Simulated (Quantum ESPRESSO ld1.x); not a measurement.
Values are calculated unless marked as measured or tabulated.
Problem. Coulomb parameter of the 5f shell of the americium ion Am3+ in the model configuration [Rn] 5f5 7s1, as a second difference U = [E(n + 0.5) + E(n - 0.5) - 2 E(n)] / (0.5)^2 with all orbitals relaxed. "Bare": the charge of the atom changes with n. "Screened": the 7s shell takes up the change at fixed total charge, which measures U(5f,5f) + U(7s,7s) - 2 U(5f,7s). Code: ld1.x of Quantum ESPRESSO 7.5. Model: scalar-relativistic Kohn-Sham, PBEsol, spin-unpolarised, spherical densities, point nucleus. Estimate both.

Solution. U(bare) = 15.017 eV, U(screened by 7s) = 4.177 eV, against the Slater integral F0(5f,5f) = 20.714 eV with frozen orbitals.

Run times: 5 timed runs behind this needed 1.6 to 1.8 s of wall time each (median 1.6 s), on one thread (processor not recorded).
